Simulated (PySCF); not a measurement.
**Electron correlation in At³⁺ (astatine, charge +3)**

[Xe] 4f14 5d10 6s2 6p2, high-spin 3P determinant. Calculation: PySCF 2.14, in aug-cc-pVTZ-PP with one added diffuse shell each of d, f type with ECP60MDF (6s5p5d3f, 67 functions); a scalar-relativistic core potential. Frozen: 5s2 5p6 5d10; 4 electrons correlated.

| level | correlation energy (mhartree) |
| --- | --- |
| CCSD | -48.76 |
| (T) | -0.71 |
| CCSD(T) | -49.47 |

Diagnostics: T1 = 0.0042, D1 = 0.0104, largest double amplitude 0.069.

Q: Is a single reference adequate?

A: Yes, within this model without spin-orbit coupling: T1 lies below 0.03 and no double amplitude reaches 0.07.

Spin-orbit coupling is strong in this species, so the high-spin LS determinant is a model state.
